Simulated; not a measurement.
Species: C2H8B2, SMILES `BCBC` (charge 0, multiplicity 1).

Question: Give a relaxed geometry from B3LYP-D3(BJ)/def2-TZVP.

Answer: This is not unique; one that fits is the end point of this relaxation, one of several conformers (outside a Z-matrix the atoms follow the SMILES, hydrogens last).
Bonds (Å): B1–C2 1.549, B1–H5 1.194, B1–H6 1.193, C2–B3 1.568, C2–H7 1.090, C2–H8 1.101, B3–C4 1.559, B3–H9 1.197, C4–H10 1.100, C4–H11 1.091, C4–H12 1.094. Bond angles (°): C2–B1–H5 121.3, C2–B1–H6 120.1, H5–B1–H6 118.5, B1–C2–B3 108.8, B1–C2–H7 113.9, B1–C2–H8 105.9, B3–C2–H7 112.6, B3–C2–H8 103.6, H7–C2–H8 111.4, C2–B3–C4 123.3, C2–B3–H9 117.9, C4–B3–H9 118.7, B3–C4–H10 107.1, B3–C4–H11 115.0, B3–C4–H12 112.3, H10–C4–H11 107.3, H10–C4–H12 104.9, H11–C4–H12 109.5.
